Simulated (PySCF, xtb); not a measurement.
Ga(H)(F)2(AsH3) (AsF2GaH4), SMILES [AsH3].[GaH]([F])[F] (of its parts, which are bonded in the computed structure), neutral, multiplicity 1.

GFN2-xTB run with xtb at its own geometry gives an orbital gap of 5.79 eV and a dipole moment of 4.23 D.

Coordinates come from a B3LYP-D3(BJ)/def2-SVP optimisation. The structure was generated by enumeration; whether it is a known compound was not checked.

Task: What does B3LYP/def2-TZVP (PySCF) give? (The exact figures need the calculation; the answer reports its results.)

Result: gap 7.83 eV (levels -8.63 and -0.81 eV), dipole 4.64 D.
